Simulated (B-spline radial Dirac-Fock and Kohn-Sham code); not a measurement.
# M4 emission of Ra²⁺

System: radium as Ra²⁺ in the configuration 1s2 2s2 2p6 3s2 3p6 3d10 4s2 4p6 4d10 4f14 5s2 5p6 5d10 6s2 6p6.

Input file task.json (cfg lists n, l and occupation; rrms is the nuclear radius in fm):

```json
{"items": [{
  "Z": 88,
  "q": 2,
  "cfg": [[1, 0, 2], [2, 0, 2], [2, 1, 6], [3, 0, 2], [3, 1, 6], [3, 2, 10], [4, 0, 2], [4, 1, 6], [4, 2, 10], [4, 3, 14], [5, 0, 2], [5, 1, 6], [5, 2, 10], [6, 0, 2], [6, 1, 6]],
  "A": 226,
  "rrms": 5.7211,
  "do": ["binding", "quiet", "decay"],
  "holes": ["K", "L1", "L2", "L3", "M1", "M2", "M3", "M4", "M5", "N1", "N2", "N3", "N4", "N5", "N6", "N7"]
}]}
```

Run with: `python xray_run.py task.json out`

The computed values come from an atomic code on a B-spline grid: independent-particle rates on relativistic LDA orbitals of the hole state (multipoles up to L = 3, Coulomb Auger matrix elements, transition energies from Dirac-Fock).

```
       line  multipole  energy (eV)  width (meV)  share (%)
Mζ2 (M4-N2)         E1       2186.2         5.24       3.95
      M4-N3         E1       2365.4        0.496      0.374
 Mβ (M4-N6)         E1       2963.4          125       94.5
      M4-O2         E1       3051.4         1.14      0.862
      M4-O3         E1       3090.4        0.108     0.0817
      M4-P2         E1       3234.0        0.192      0.145
```

The listed lines hold 100.0 % of the radiative rate. The radiative width is 0.132 eV in the length form and 0.133 eV in the velocity form; the two differ because the transition energies are not eigenvalue differences of the potential that gave the orbitals.
